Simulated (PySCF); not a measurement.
**Two-component Hartree-Fock for U⁶²⁺ (uranium, charge +62)**

Start: [Ar] 3d10 4s2. Calculated with PySCF 2.14 in an even-tempered Gaussian basis (16 s from 11 bohr⁻², ratio 2.8; 13 p from 15 bohr⁻², ratio 2.8; 8 d from 26 bohr⁻², ratio 2.8; 4 f from 58 bohr⁻², ratio 3): generalised Hartree-Fock with the X2C-1e Hamiltonian and a Gaussian nucleus; one run each with spin-orbit coupling (SO) switched off, then screened by Boettger's factors.

| spinor shell | electrons | ε, spin-free (eV) | ε, screened SO (eV) | weight of nominal j (screened SO) | rms radius, screened SO (bohr) |
| --- | --- | --- | --- | --- | --- |
| 1s1/2 | 2 | -120218.9 | -120145.3 | 1.000 | 0.0153 |
| 2s1/2 | 2 | -25733.8 | -25711.8 | 1.000 | 0.0617 |
| 2p1/2 | 2 | -22083.5 | -24922.8 | 1.000 | 0.0517 |
| 2p3/2 | 4 | -22083.5 | -21076.0 | 1.000 | 0.0612 |
| 3s1/2 | 2 | -9202.9 | -9196.8 | 1.000 | 0.156 |
| 3p1/2 | 2 | -8163.6 | -8850.9 | 1.000 | 0.148 |
| 3p3/2 | 4 | -8163.6 | -7913.6 | 1.000 | 0.165 |
| 3d3/2 | 4 | -7281.6 | -7396.5 | 1.000 | 0.142 |
| 3d5/2 | 6 | -7281.6 | -7203.8 | 1.000 | 0.146 |
| 4s1/2 | 2 | -4484.3 | -4482.9 | 1.000 | 0.321 |

| quantity | spin-free | screened SO |
| --- | --- | --- |
| E (hartree) | -24642.76606 | -24723.08689 |
| M_J | 0 | 0 |
| ⟨J²⟩ | 0.000 | 0.000 |
| ⟨L²⟩ | 0.000 | 0.170 |
| ⟨S²⟩ | 0.000 | 0.170 |

Breit and QED terms are absent; they matter most for the inner s and p1/2 levels.

Densities and radii are taken from the X2C orbitals without a picture-change correction, which distorts them close to the nucleus.

Without spin-orbit coupling the j labels of p, d and f shells carry no meaning; the spin-free column gives the mean over the occupied spinors of each nl shell.
